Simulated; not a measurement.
Final energies of Ta(O)F2 ([O]=[Ta]([F])[F]) in kcal/mol relative to the state "doublet", each level at its own relaxed geometry (unnamed code in def2-TZVP with def2 ECPs; the program runs unrestricted). A few starts can't show that the lowest structure is among them.

The multiplicity alone is fixed; the levels may sit in different spatial states of the open shells.

The structure taken as zero, at PBE0/def2-TZVP with def2 ECPs:

```xyz
4

Ta    -0.0358     0.0319     0.0163
O      1.5467    -0.5170    -0.3240
F     -0.6565    -0.4466     1.7259
F     -0.8544     0.9316    -1.4182
```
Charge 0, spin multiplicity 2.

Some of these ends are very flat (a mode under 20 cm⁻¹), so their symmetry is not resolved and earns no star.

```tsv
state	ends at PBE0 as	PBE	r2SCAN	B3LYP (VWN5)	PBE0
quartet	bonds of the start, trigonal planar (C2v)	98.0	91.8	91.4	90.1
doublet	bonds of the start, trigonal planar (C2v)	0.0	0.0	0.0	0.0
```

Spin–orbit coupling is left out, which matters for heavy atoms.
